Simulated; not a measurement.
Geometry optimisation, DFT PBE-D3(BJ), scalar-relativistic, plane waves, PAW.

The input (input.yaml):

```yaml
crystal:
  lattice:
    - [5.9, 0.0, 0.0]
    - [4.425, 7.664325, 0.0]
    - [0.0, 0.0, 19.0269]
  atoms:
    - { symbol: Ti, position: [-0.1666667, 0.2222222, 0.0525572] }
    - { symbol: Ti, position: [0.3333333, 0.2222222, 0.0525572] }
    - { symbol: Ti, position: [-0.1666667, 0.5555556, 0.0525572] }
    - { symbol: Ti, position: [0.3333333, 0.5555556, 0.0525572] }
    - { symbol: Ti, position: [-0.1666667, 0.8888889, 0.0525572] }
    - { symbol: Ti, position: [0.3333333, 0.8888889, 0.0525572] }
    - { symbol: Ti, position: [0.0, 0.0, 0.1756618] }
    - { symbol: Ti, position: [0.5, 0.0, 0.1756618] }
    - { symbol: Ti, position: [0.0, 0.3333333, 0.1756618] }
    - { symbol: Ti, position: [0.5, 0.3333333, 0.1756618] }
    - { symbol: Ti, position: [0.0, 0.6666667, 0.1756618] }
    - { symbol: Ti, position: [0.5, 0.6666667, 0.1756618] }
    - { symbol: Ti, position: [-0.1666667, 0.2222222, 0.2987665] }
    - { symbol: Ti, position: [0.3333333, 0.2222222, 0.2987665] }
    - { symbol: Ti, position: [-0.1666667, 0.5555556, 0.2987665] }
    - { symbol: Ti, position: [0.3333333, 0.5555556, 0.2987665] }
    - { symbol: Ti, position: [-0.1666667, 0.8888889, 0.2987665] }
    - { symbol: Ti, position: [0.3333333, 0.8888889, 0.2987665] }
    - { symbol: Ti, position: [0.0, 0.0, 0.4218711] }
    - { symbol: Ti, position: [0.5, 0.0, 0.4218711] }
    - { symbol: Ti, position: [0.0, 0.3333333, 0.4218711] }
    - { symbol: Ti, position: [0.5, 0.3333333, 0.4218711] }
    - { symbol: Ti, position: [0.0, 0.6666667, 0.4218711] }
    - { symbol: Ti, position: [0.5, 0.6666667, 0.4218711] }
    - { symbol: Al, position: [0.6882892, 0.4507439, 0.5474828] }
basis:
  ecutwfc: 420.0
kpoints:
  mp_grid: { grid: [3, 2, 1] }
hamiltonian:
  xc: pbe
  dispersion: d3bj
  pseudopotentials: { kind: paw, paw: { folder: soft_1 } }
scf:
  occupations: { method: gaussian, width: 0.1 }
  lower_state_search: "off"
relax:
  f_tol: 0.03
  max_steps: 60
  adjacent_minimum: "off"
  constraints: [{ sites: [0, 1, 2, 3, 4, 5] }]
```

Command:

```bash
$ dft run input.yaml --threads 4 --pin off --max-ram 10240MiB --backend cpu --events-out ev --progress --plain --runs-dir out
```

Problem. Where does it end, and by what steps?

Solution. The run converged. Limits of this set-up: coarse k mesh, thin slab, slab without dipole correction, a typed lattice constant that wasn't relaxed here. After 12 steps the energy has fallen by 1.389 eV; Al25 moved furthest, 1.39 Å. Joined: Ti23–Al25 (4.03 → 2.79 Å).

```
step  energy less start (eV)  largest force component (eV/Å)  accepted
   0                  0.0000                           0.864       yes
   1                 -0.6327                           0.651       yes
   2                 -0.9569                           0.620       yes
   3                 -1.1099                           0.302       yes
   4                 -1.2507                           0.123       yes
   5                 -1.2940                           0.134       yes
   6                 -1.3307                           0.091       yes
   7                 -1.3580                           0.074       yes
   8                 -1.3775                           0.075       yes
   9                 -1.3836                           0.093       yes
  10                 -1.3876                           0.051       yes
  11                 -1.3869                           0.068        no
  12                 -1.3887                           0.016       yes
```

```xyz
25
Lattice="5.9000 0.0000 0.0000 4.4250 7.6643 0.0000 0.0000 0.0000 19.0269" Properties=species:S:1:pos:R:3
Ti 0.000 1.703 1.000
Ti 2.950 1.703 1.000
Ti 1.475 4.258 1.000
Ti 4.425 4.258 1.000
Ti 2.950 6.813 1.000
Ti 5.900 6.813 1.000
Ti -0.028 0.009 3.118
Ti 2.948 -0.039 3.135
Ti 1.507 2.508 3.120
Ti 4.431 2.570 3.130
Ti 2.973 5.113 3.085
Ti 5.867 5.121 3.140
Ti -0.065 1.785 5.460
Ti 3.095 1.618 5.525
Ti 1.513 4.283 5.333
Ti 4.334 4.169 5.479
Ti 2.923 6.723 5.496
Ti 5.877 6.942 5.527
Ti -0.102 0.070 7.612
Ti 2.982 -0.047 7.741
Ti 1.497 2.547 7.445
Ti 4.485 2.611 7.852
Ti 2.874 5.016 7.666
Ti 5.917 5.041 7.456
Al 7.026 3.993 9.584
```

Whether the end is a true minimum wasn't checked by a vibrational analysis.

Time of the run: 7.3 min on 4 threads of Arm Neoverse N1, on a shared host, peak memory 2.9 GiB.
